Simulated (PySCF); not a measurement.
A geometry optimisation on Zr(C5H4F)Cl3 (`F[c-]12->[Zr+]345([Cl])([Cl])([Cl])<-[cH]([cH]->3[cH]->41)[cH]->52`).

Computed with PBE0-D3(BJ)/def2-SVP geometry optimisation, gas phase, def2 core potentials past Kr (PySCF 2.14.0). Start geometry: GFN2-xTB. A driver script takes a list of jobs; this job's settings line and coordinates (Å) are shown.

Input:
```
{"job": {"xc": "PBE0", "basis": "def2-SVP", "d3": "d3bj", "grid": 1, "maxiter": 30, "shake": 0.03, "kind": "geom"}, "charge": 0, "multiplicity": 1}
Zr     0.099830    -0.166010    -1.288550
C      0.432900    -1.035700     0.788500
F      0.921850    -2.240590     0.402230
C      1.292140     0.186380     0.794110
C      0.230030     1.207930     0.836020
C     -1.067680     0.677180     0.862260
C     -0.908500    -0.755420     0.802230
H      2.317270     0.276740     0.864710
H      0.462770     2.290910     1.077740
H     -1.987810     1.199570     1.048650
H     -1.756930    -1.493680     0.901740
Cl     2.064870    -0.092260    -2.340240
Cl    -1.057280     1.696600    -2.373480
Cl    -1.062890    -1.795460    -2.332700
```

Output:
```
step   0  E = -1719.24384508  max force = 0.131704
step   1  E = -1719.27846458  max force = 0.019077
step   2  E = -1719.28448560  max force = 0.016716
step   3  E = -1719.29057712  max force = 0.011810
step   4  E = -1719.29378454  max force = 0.010057
step   5  E = -1719.29425910  max force = 0.003856
step   6  E = -1719.29445373  max force = 0.002317
step   7  E = -1719.29452911  max force = 0.002764
step   8  E = -1719.29459636  max force = 0.001201
step   9  E = -1719.29461719  max force = 0.000662
step  10  E = -1719.29462775  max force = 0.000869
step  11  E = -1719.29463862  max force = 0.000704
step  12  E = -1719.29464543  max force = 0.000379
optimisation converged
```

Energies in Eh; «max force» is the largest Cartesian gradient component in Eh/bohr.

Problem. How much energy does the optimisation release, in kJ/mol?

Solution. E(step 0) − E(last step) = 0.050800 Eh, which is 133.4 kJ/mol.

Problem. Give the first gradient maximum in eV/Å.

Solution. With 1 Eh/bohr = 51.422 eV/Å, 6.772 eV/Å.

Summary of the converged run: final energy -1719.29465 Eh after 12 steps; dipole 4.19 D.

Problem. Estimate the wall time. Hardware: an AMD EPYC 7R43 with one thread, shared host with 256 logical CPUs at a one-minute load of 144. And the peak memory of the process?

Solution. About 9.5 min, with 1.2 GiB resident at the peak, the Python interpreter and its libraries included.
Labels such as C1 count atoms from 1, the log's own numbers from 0.
